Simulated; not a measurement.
Reactions of C3H7NSe (`C[Se]CC=N`).

Computed with an electronic-structure code on PBE0-D4/def2-TZVP structures; ΔE is electronic, products minus reactants. CBS: MP2 limit from def2 TZ/QZ plus the TZ coupled-cluster correction, frozen cores. This one scheme is used for every species. Functionals use def2-TZVPP. B3LYP here is the variant with VWN-RPA as its local correlation; programs differ in this. Triplets are unrestricted, without spin–orbit coupling. Elements past krypton have def2 core potentials. For In, Se outer-core shells are correlated without core-valence functions, which leaves a few kJ/mol of doubt a bond. Scalar relativity is left out up to krypton. Each species was taken in one conformer, which may not be the lowest.

| reaction | B3LYP-D4 (kJ/mol) | MP2/CBS(def2) (kJ/mol) | CCSD/CBS(def2) (kJ/mol) |
| --- | --- | --- | --- |
| `C[Se]CC=N` + `OCS` → `N=CSCO` + `C[Se]C` | -25 | -19 | -13 |
| `C[Se]CC=N` + H₂O → `C[Se]CO` + `C=N` | 61 | 82 | 70 |
| `C[Se]CC=N` + SiH₄ → `C[Se][SiH3]` + `CC=N` | -94 | -94 | -97 |
| `C[Se]CC=N` → `[CH2]` (triplet) + `C[Se]C=N` | 427 | 455 | 431 |
| `C[Se]CC=N` + `OC[SeH]` → `N=COC[SeH]` + `C[Se]C` | -4 | 5 | 3 |
| `C[Se]CC=N` + `[InH3]` → `C[Se][InH2]` + `CC=N` | -155 | -161 | -161 |

Give the CCSD(T)/CBS values in the same order. (Best estimate.)

The program gave: -17, 72, -94, 442, 4, -158 kJ/mol.

Largest T1 diagnostic: 0.014, for `[InH3]`.

Wall-clock times of runs on species here (3 to 12 atoms): PBE0-D4/def2-TZVPP single point (16 runs), 0.2 to 14 s each; CCSD(T)/def2-TZVPP single point (16 runs), 0.3 s to 5.1 min each. They ran on 2 to 4 threads of various AMD EPYC, Arm Neoverse and Intel Xeon processors (where recorded). Some hosts were shared with other jobs. The program was a development build.
